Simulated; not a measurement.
Method: the program with B3LYP-D3(BJ)/def2-TZVP. No frequencies were computed at this level.

Input:
```yaml
crystal:
  periodic: [false, false, false]
  atoms:
    - { symbol: C, position_ang: [-1.729973, -0.472619, -0.66862] }
    - { symbol: N, position_ang: [-0.403107, -0.608959, -0.125202] }
    - { symbol: Si, position_ang: [0.603066, 0.74238, 0.213698] }
    - { symbol: N, position_ang: [2.029566, 0.010661, 0.851352] }
    - { symbol: H, position_ang: [-2.480711, -0.232585, 0.094325] }
    - { symbol: H, position_ang: [-1.727695, 0.33123, -1.401654] }
    - { symbol: H, position_ang: [-2.031339, -1.396943, -1.166891] }
    - { symbol: H, position_ang: [-0.342896, -1.386758, 0.515538] }
    - { symbol: H, position_ang: [0.715353, 1.458446, -1.066123] }
    - { symbol: H, position_ang: [0.172386, 1.674642, 1.265589] }
    - { symbol: H, position_ang: [2.436329, -0.748899, 0.329223] }
    - { symbol: H, position_ang: [2.75902, 0.629406, 1.162594] }
basis:
  gaussian: { orbitals: def2-tzvp }
hamiltonian:
  xc: b3lyp
  dispersion: d3bj
relax:
  max_steps: 150
```

Output:

```
Functional definition: B3LYP
1103 factors; their error is unknown
mean field evaluation 1: about -12014.4002 eV, gradient 8.7e1 eV
mean field evaluation 2: about -11991.5593 eV, gradient 1.3e2 eV
mean field evaluation 4: about -12028.9369 eV, gradient 7.5e0 eV
mean field evaluation 8: about -12029.0518 eV, gradient 1.1e-1 eV
mean field evaluation 16: about -12029.0695 eV, gradient 1.2e-4 eV
mean field -12029.06948916 eV, -442.0601501304 hartree, gradient 1.3e-5 eV, S^2 0.000000; 0 other end points of the search recorded, 0 dependent functions left out
reference -12029.06976925 eV, -442.0601604238 hartree; 21, 21 occupied and 157, 157 virtual orbitals, 1103 factors
relax step   1: F+E_penalty+E_count = -12029.46179818 eV  Δ(F+E_penalty+E_count) = +0.000e0 eV  max|allowed force component| = 7.953e-1 eV/Å  Δτ_max = 0.0000 Å  (28 SCF iters, accepted)
these checks for a lower state are left out or cut short: starts, cluster_reference, orbital_swaps, neighbouring_geometries, increment
1103 factors; their error is unknown
mean field -12029.13289094 eV, -442.0624801030 hartree, gradient 8.6e-6 eV, S^2 0.000000; 0 other end points of the search recorded, 0 dependent functions left out
reference -12029.13317129 eV, -442.0624904057 hartree; 21, 21 occupied and 157, 157 virtual orbitals, 1103 factors
relax step   2: F+E_penalty+E_count = -12029.52124451 eV  Δ(F+E_penalty+E_count) = -5.945e-2 eV  max|allowed force component| = 2.418e-1 eV/Å  Δτ_max = 0.1326 Å  (30 SCF iters, accepted)
these checks for a lower state are left out or cut short: starts, cluster_reference, orbital_swaps, neighbouring_geometries, increment
1103 factors; their error is unknown
mean field evaluation 32: about -12029.1522 eV, gradient 9.0e-6 eV
mean field -12029.15219347 eV, -442.0631894577 hartree, gradient 9.0e-6 eV, S^2 0.000000; 0 other end points of the search recorded, 0 dependent functions left out
reference -12029.15247340 eV, -442.0631997452 hartree; 21, 21 occupied and 157, 157 virtual orbitals, 1103 factors
relax step   3: F+E_penalty+E_count = -12029.53903952 eV  Δ(F+E_penalty+E_count) = -1.780e-2 eV  max|allowed force component| = 2.888e-1 eV/Å  Δτ_max = 0.1270 Å  (30 SCF iters, accepted)
these checks for a lower state are left out or cut short: starts, cluster_reference, orbital_swaps, neighbouring_geometries, increment
1103 factors; their error is unknown
mean field -12029.13560224 eV, -442.0625797413 hartree, gradient 1.3e-5 eV, S^2 0.000000; 0 other end points of the search recorded, 0 dependent functions left out
reference -12029.13588023 eV, -442.0625899575 hartree; 21, 21 occupied and 157, 157 virtual orbitals, 1103 factors
relax step   4: F+E_penalty+E_count = -12029.52326763 eV  Δ(F+E_penalty+E_count) = +1.577e-2 eV  max|allowed force component| = 1.284e0 eV/Å  Δτ_max = 0.1354 Å  (29 SCF iters, rejected (line search))
these checks for a lower state are left out or cut short: starts, cluster_reference, orbital_swaps, neighbouring_geometries, increment
1103 factors; their error is unknown
mean field -12029.17038323 eV, -442.0638579193 hartree, gradient 7.8e-6 eV, S^2 0.000000; 0 other end points of the search recorded, 0 dependent functions left out
reference -12029.17066282 eV, -442.0638681939 hartree; 21, 21 occupied and 157, 157 virtual orbitals, 1103 factors
relax step   5: F+E_penalty+E_count = -12029.55717928 eV  Δ(F+E_penalty+E_count) = -1.814e-2 eV  max|allowed force component| = 1.972e-1 eV/Å  Δτ_max = 0.0660 Å  (31 SCF iters, accepted)
these checks for a lower state are left out or cut short: starts, cluster_reference, orbital_swaps, neighbouring_geometries, increment
1103 factors; their error is unknown
mean field -12029.17360470 eV, -442.0639763061 hartree, gradient 8.7e-6 eV, S^2 0.000000; 0 other end points of the search recorded, 0 dependent functions left out
reference -12029.17388434 eV, -442.0639865826 hartree; 21, 21 occupied and 157, 157 virtual orbitals, 1103 factors
relax step   6: F+E_penalty+E_count = -12029.55998155 eV  Δ(F+E_penalty+E_count) = -2.802e-3 eV  max|allowed force component| = 1.788e-1 eV/Å  Δτ_max = 0.1000 Å  (29 SCF iters, accepted)
these checks for a lower state are left out or cut short: starts, cluster_reference, orbital_swaps, neighbouring_geometries, increment
1103 factors; their error is unknown
mean field -12029.17925627 eV, -442.0641839973 hartree, gradient 7.1e-6 eV, S^2 0.000000; 0 other end points of the search recorded, 0 dependent functions left out
reference -12029.17953573 eV, -442.0641942672 hartree; 21, 21 occupied and 157, 157 virtual orbitals, 1103 factors
relax step   7: F+E_penalty+E_count = -12029.56522510 eV  Δ(F+E_penalty+E_count) = -5.244e-3 eV  max|allowed force component| = 4.517e-2 eV/Å  Δτ_max = 0.0477 Å  (30 SCF iters, accepted)
these checks for a lower state are left out or cut short: starts, cluster_reference, orbital_swaps, neighbouring_geometries, increment
1103 factors; their error is unknown
mean field evaluation 64: about -12029.1793 eV, gradient 1.4e-4 eV
mean field -12029.17930854 eV, -442.0641859181 hartree, gradient 7.2e-6 eV, S^2 0.000000; 0 other end points of the search recorded, 0 dependent functions left out
reference -12029.17958802 eV, -442.0641961890 hartree; 21, 21 occupied and 157, 157 virtual orbitals, 1103 factors
relax step   8: F+E_penalty+E_count = -12029.56529303 eV  Δ(F+E_penalty+E_count) = -6.794e-5 eV  max|allowed force component| = 4.300e-2 eV/Å  Δτ_max = 0.0354 Å  (30 SCF iters, accepted)
these checks for a lower state are left out or cut short: starts, cluster_reference, orbital_swaps, neighbouring_geometries, increment
1103 factors; their error is unknown
mean field -12029.17983461 eV, -442.0642052510 hartree, gradient 2.3e-5 eV, S^2 0.000000; 0 other end points of the search recorded, 0 dependent functions left out
reference -12029.18011394 eV, -442.0642155161 hartree; 21, 21 occupied and 157, 157 virtual orbitals, 1103 factors
relax step   9: F+E_penalty+E_count = -12029.56565338 eV  Δ(F+E_penalty+E_count) = -3.603e-4 eV  max|allowed force component| = 3.871e-2 eV/Å  Δτ_max = 0.0457 Å  (29 SCF iters, accepted)
these checks for a lower state are left out or cut short: starts, cluster_reference, orbital_swaps, neighbouring_geometries, increment
1103 factors; their error is unknown
mean field -12029.17985350 eV, -442.0642059452 hartree, gradient 2.7e-5 eV, S^2 0.000000; 0 other end points of the search recorded, 0 dependent functions left out
reference -12029.18013295 eV, -442.0642162149 hartree; 21, 21 occupied and 157, 157 virtual orbitals, 1103 factors
relax step  10: F+E_penalty+E_count = -12029.56578625 eV  Δ(F+E_penalty+E_count) = -1.329e-4 eV  max|allowed force component| = 5.341e-2 eV/Å  Δτ_max = 0.0357 Å  (30 SCF iters, accepted)
these checks for a lower state are left out or cut short: starts, cluster_reference, orbital_swaps, neighbouring_geometries, increment
1103 factors; their error is unknown
mean field -12029.18038332 eV, -442.0642254156 hartree, gradient 2.7e-5 eV, S^2 0.000000; 0 other end points of the search recorded, 0 dependent functions left out
reference -12029.18066278 eV, -442.0642356857 hartree; 21, 21 occupied and 157, 157 virtual orbitals, 1103 factors
relax step  11: F+E_penalty+E_count = -12029.56625695 eV  Δ(F+E_penalty+E_count) = -4.707e-4 eV  max|allowed force component| = 1.598e-2 eV/Å  Δτ_max = 0.0114 Å  (30 SCF iters, accepted)
these checks for a lower state are left out or cut short: starts, cluster_reference, orbital_swaps, neighbouring_geometries, increment
1103 factors; their error is unknown
mean field -12029.18047741 eV, -442.0642288733 hartree, gradient 7.0e-6 eV, S^2 0.000000; 0 other end points of the search recorded, 0 dependent functions left out
reference -12029.18075691 eV, -442.0642391447 hartree; 21, 21 occupied and 157, 157 virtual orbitals, 1103 factors
relax step  12: F+E_penalty+E_count = -12029.56628055 eV  Δ(F+E_penalty+E_count) = -2.360e-5 eV  max|allowed force component| = 4.507e-3 eV/Å  Δτ_max = 0.0057 Å  (32 SCF iters, accepted)
1103 factors; their error is unknown
mean field evaluation 96: about -12029.1596 eV, gradient 3.6e-1 eV
mean field -12029.18047741 eV, -442.0642288733 hartree, gradient 7.0e-6 eV, S^2 0.000000; 1 other end points of the search recorded, 0 dependent functions left out
reference -12029.18075691 eV, -442.0642391447 hartree; 21, 21 occupied and 157, 157 virtual orbitals, 1103 factors
Total energy: -12029.56656005 eV, -442.0784171489 hartree
Atom 0 at    -1.735267    -0.498985    -0.719844 Å, force     0.000144     0.000187     0.001789 eV/Å
Atom 1 at    -0.529985    -0.553143     0.090765 Å, force     0.004258     0.002755    -0.001787 eV/Å
Atom 2 at     0.605904     0.716184     0.281176 Å, force     0.000663    -0.000379     0.003428 eV/Å
Atom 3 at     2.125494     0.024881     0.675189 Å, force    -0.004507    -0.000123    -0.001988 eV/Å
Atom 4 at    -2.627608    -0.208834    -0.152598 Å, force    -0.001188    -0.001059     0.000099 eV/Å
Atom 5 at    -1.601925     0.233717    -1.517220 Å, force     0.000241     0.001330    -0.002199 eV/Å
Atom 6 at    -1.935280    -1.464319    -1.192903 Å, force    -0.000117    -0.001083    -0.000353 eV/Å
Atom 7 at    -0.542683    -1.278228     0.792060 Å, force    -0.000724    -0.000894     0.001751 eV/Å
Atom 8 at     0.510319     1.469915    -0.997936 Å, force     0.000671    -0.000785     0.000265 eV/Å
Atom 9 at     0.370616     1.682285     1.389997 Å, force    -0.000214     0.000308    -0.000179 eV/Å
Atom 10 at     2.595695    -0.622986     0.064005 Å, force     0.000245    -0.000643    -0.000357 eV/Å
Atom 11 at     2.764719     0.499515     1.291138 Å, force     0.000527     0.000387    -0.000468 eV/Å
Dipole moment:     0.076642    -0.188505     0.021548 e Å
```

Cost: roughly 50 core-seconds.
